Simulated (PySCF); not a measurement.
Isomers of CH6Cl2GeSi. Method: PySCF 2.14.0, PBE0-D3(BJ)/def2-SVP geometry optimisation, gas phase. Energies are electronic, without zero-point or thermal terms, for one conformer each. No frequencies were run at this level. Point groups hold within 0.08 Å.

Problem. Order them by energy at this level, lowest first, and give relative energies in kcal/mol.
A. `[Cl:1][CH:2]([Cl:3])[SiH2:4][GeH3:5]` with Cl1–C2–Si4–Ge5 61°
B. `[Cl:1][CH2:2][Si@H:3]([Cl:4])[GeH3:5]` with Cl1–C2–Si3–Cl4 176°

Solution. B (0.0), A (39.6).

| SMILES | E (Eh) | E rel (kcal/mol) | dipole (D) | point group | A, B, C (MHz) |
| --- | --- | --- | --- | --- | --- |
| ClC[Si@H](Cl)[GeH3] | -3327.26729 | 0.0 | 0.47 | C1 | 1339, 1134, 644.2 |
| ClC(Cl)[SiH2][GeH3] | -3327.20416 | 39.6 | 1.35 | Cs | 2013, 839.8, 756.9 |

Problem. How do the relative energies change in single points at B3LYP/pcSseg-1 (no added dispersion term) on the same geometries?

Solution. 
```json
{"SMILES": "ClC[Si@H](Cl)[GeH3]", "PBE0-D3(BJ)/def2-SVP (kcal/mol)": "0.0", "B3LYP/pcSseg-1 (kcal/mol)": "0.0", "shift": "0.0"}
{"SMILES": "ClC(Cl)[SiH2][GeH3]", "PBE0-D3(BJ)/def2-SVP (kcal/mol)": "39.6", "B3LYP/pcSseg-1 (kcal/mol)": "39.9", "shift": "+0.3"}
```

Each column counts from its own lowest isomer. The order is unchanged; the largest shift is 0.3 kcal/mol.

Wall times with 11 atoms in the input: B3LYP/pcSseg-1 NMR shielding (2 runs), 16 to 31 s each; PBE0-D3(BJ)/def2-SVP geometry optimisation (2 runs), 70 to 85 s each. They ran on one thread of Arm Neoverse N1 or Arm Neoverse V2. The times give a sense of scale, and aren't a controlled comparison. The hosts were shared with other jobs, which can slow a run.
